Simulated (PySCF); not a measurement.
Constitutional and geometric isomers with formula C3H8Si. All species are isolated molecules in the gas phase. One relaxed conformer stands for each flexible species; it need not be the lowest. Strings in code marks are SMILES.

Level of theory: ωB97X-D3(BJ)/def2-TZVP // PBE0-D3(BJ)/def2-TZVP (PySCF). Delta-SCF ions had no search for a lower state. Excitations are Tamm–Dancoff values on a coarser integration grid. The basis has no diffuse functions, so Rydberg states are missing or too high.

```json
[
 {"species": "`C([SiH]=C)C` (C–Si–C–C torsion 0°)", "dipole moment (D)": "–", "T1 excitation (TDA) (eV)": "3.12", "HOMO–LUMO gap (eV)": "9.88", "vertical ionisation energy (Delta-SCF) (eV)": "8.24"},
 {"species": "`C[SiH]1CC1`", "dipole moment (D)": "?", "T1 excitation (TDA) (eV)": "5.73", "HOMO–LUMO gap (eV)": "11.79", "vertical ionisation energy (Delta-SCF) (eV)": "?"},
 {"species": "`C1C(C1)[SiH3]`", "dipole moment (D)": "0.95", "T1 excitation (TDA) (eV)": "8.22", "HOMO–LUMO gap (eV)": "13.52", "vertical ionisation energy (Delta-SCF) (eV)": "10.60"},
 {"species": "`C1C[SiH2]C1`", "dipole moment (D)": "0.50", "T1 excitation (TDA) (eV)": "?", "HOMO–LUMO gap (eV)": "12.57", "vertical ionisation energy (Delta-SCF) (eV)": "10.13"},
 {"species": "`C/C=C\\[SiH3]`", "dipole moment (D)": "?", "T1 excitation (TDA) (eV)": "?", "HOMO–LUMO gap (eV)": "11.61", "vertical ionisation energy (Delta-SCF) (eV)": "9.72"},
 {"species": "`C[SiH2]C=C` (C–C–Si–C torsion 120°)", "dipole moment (D)": "–", "T1 excitation (TDA) (eV)": "4.44", "HOMO–LUMO gap (eV)": "12.05", "vertical ionisation energy (Delta-SCF) (eV)": "10.14"}
]
```

### Question
Some entries are withheld; supply them.

### Answer

- `C[SiH]1CC1`, dipole moment (D): 0.89
- `C[SiH]1CC1`, vertical ionisation energy (Delta-SCF) (eV): 8.88
- `C1C[SiH2]C1`, T1 excitation (TDA) (eV): 6.96
- `C/C=C\[SiH3]`, dipole moment (D): 1.25
- `C/C=C\[SiH3]`, T1 excitation (TDA) (eV): 4.27
